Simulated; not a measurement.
Species: Md4+. Configuration: [Hg] 5f12 6p5 (not the ground configuration).

Method: scalar-relativistic Kohn-Sham, r2SCAN, spin-unpolarised, spherical densities, finite nucleus; meta-GGA in the generalised Kohn-Sham scheme; Fermi nuclear charge, rms radius 5.89 fm (estimated from 0.836 A^(1/3) + 0.57 fm); computed with a radial shooting solver on a logarithmic mesh with Libxc functionals.

Energy parts (eV):
total: -968962.66
kinetic: 1190658.69
electron-nucleus: -2495935.59
Hartree: 351537.41
exchange-correlation: -15223.18

Orbitals (lengths in bohr, moments of r in powers of bohr; r(max) is where P^2 peaks):
| orbital | occ. | eigenvalue (eV) | <1/r> | r(max) |
|---|---|---|---|---|
| 1s | 2 | -146410.9 | 146.7 | 0.006774 |
| 2s | 2 | -28485.32 | 34.68 | 0.04153 |
| 2p | 6 | -22793.78 | 27.27 | 0.03659 |
| 3s | 2 | -7449.579 | 12.66 | 0.1184 |
| 3p | 6 | -5898.354 | 10.61 | 0.1236 |
| 3d | 10 | -4739.468 | 9.710 | 0.1017 |
| 4s | 2 | -2038.103 | 5.542 | 0.2626 |
| 4p | 6 | -1532.169 | 4.747 | 0.2852 |
| 4d | 10 | -1088.251 | 4.276 | 0.2877 |
| 4f | 14 | -642.9149 | 3.932 | 0.2462 |
| 5s | 2 | -505.5374 | 2.556 | 0.5345 |
| 5p | 6 | -343.8263 | 2.169 | 0.5987 |
| 5d | 10 | -190.6916 | 1.829 | 0.6656 |
| 5f | 12 | -50.4941 | 1.303 | 0.7966 |
| 6s | 2 | -107.4411 | 1.100 | 1.115 |
| 6p | 5 | -68.2389 | 0.8656 | 1.343 |

The highest occupied level is 5f at -50.494 eV. Summed over all electrons, <r^2> = 43.50 bohr^2, which gives a Langevin (diamagnetic) susceptibility term of -34.5 x 10^-6 cm^3/mol. The electron density at the nucleus is 1.495e+07 e/bohr^3 (large components only). The density falls to 0.001 e/bohr^3 at r = 3.12 bohr.

The calculation behind this took 0.17 s (wall time) on one thread (processor not recorded).
